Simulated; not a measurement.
Results of a calculation; reference values are marked as such.
Problem. Code: a radial shooting solver on a logarithmic mesh with Libxc functionals. Model: scalar-relativistic Kohn-Sham, exchange-only LDA, spin-unpolarised, spherical densities, finite nucleus; Fermi nuclear charge, rms radius of each element as measured or else 0.836 A^(1/3) + 0.57 fm. Response by self-consistent Sternheimer equations with the Hartree and adiabatic exchange-only LDA kernel, the relativistic mass of each level held fixed and spin-orbit coupling left out. For heavy and open-shell atoms this level of theory can miss by tens of per cent. Rank Ir, At+, Te3+, Ba3+, U, Rf+, Te, Pu+, V (NIST ground configurations) by static dipole polarisability, largest first.

Solution. U 172.4, V 85.98, Pu+ 66.88, Ir 47.89, Rf+ 46.72, Te 45.42, At+ 25.78, Te3+ 10.37, Ba3+ 8.410 bohr^3.

Time and hardware: 9 timed runs behind this took 0.48 to 5.2 s of wall time each (median 1.1 s), on one thread (processor not recorded).
